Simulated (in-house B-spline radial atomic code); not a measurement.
# Removing one electron from U78+

Closed shell [Ne] 3s2 (3p1/2)2. Computed with a B-spline radial code for spherical atoms: Koopmans values of Dirac-Hartree-Fock plus a diagonal self-energy, in second order or with its direct term screened (direct RPA, with the hole-particle interaction, or full time-dependent Hartree-Fock), linearised in energy; no-pair Dirac-Coulomb Hamiltonian, finite nucleus. Shifts add to the Koopmans value (the ΔSCF shift is orbital relaxation alone); the final value takes TDHF screening with Breit and QED.

The shells are closed in jj coupling only; the real ground state mixes other jj configurations.

Command:
```bash
python run_mb.py task.json out
```
Settings (nuclear radius in fm, box in bohr, cutoff in hartree; a minus after a letter marks j = l - 1/2):
```
basis_form          2
Z                   92
core_configuration  [Ne] 3s2 3p-2
rms_radius          5.8571
mass_number         238
speed_of_light      137.036
box_radius          1.87
lmax                7
intervals           55
virtual_cutoff      33856.0
```

Cost of the run: 7 s on 1 thread of Arm Neoverse N1 (shared host).

Energies in eV:

```
subshell  Koopmans  ΔSCF shift  second order  direct RPA  hole-particle   TDHF  Breit + QED     final
   3p1/2  11438.24      -0.720             ?           ?              ?      ?            ?         ?
   3s1/2  11681.81      -0.592         0.804       0.908          0.697  0.713      -26.135  11656.39
```

**Question.** What does the self-energy do to 3p1/2?

**Answer.** It shifts the removal energy by 1.401 eV in second order, 1.403 with direct RPA, 1.355 with the hole-particle term and 1.376 with TDHF screening (quasi-particle weight 0.999); Breit and QED add -25.836 eV. The final value is 11413.78 eV, against 11410 ± 120 eV (NIST, tabulated theory).
